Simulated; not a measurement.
Input:

Input:
```yaml
crystal:
  periodic: [false, false, false]
  atoms:
    - {symbol: Si, position_ang: [-0.00897005, -0.01185831, 1.03191828]}
    - {symbol: Cl, position_ang: [1.13086683, 1.29297351, -0.40030734]}
    - {symbol: Cl, position_ang: [-1.12347973, -1.28320784, -0.44950771]}
basis:
  gaussian:
    orbitals: def2-TZVPD
hamiltonian:
  xc: {name: BLYP}
total_charge: -1
magnetization: {spin_polarized: true, initial_magnetization: 1}
output: {forces: true}
```

Problem. What final total energy does it print?

Solution. -1210.04137 Eh (BLYP/def2-TZVPD). The basis has 135 functions.
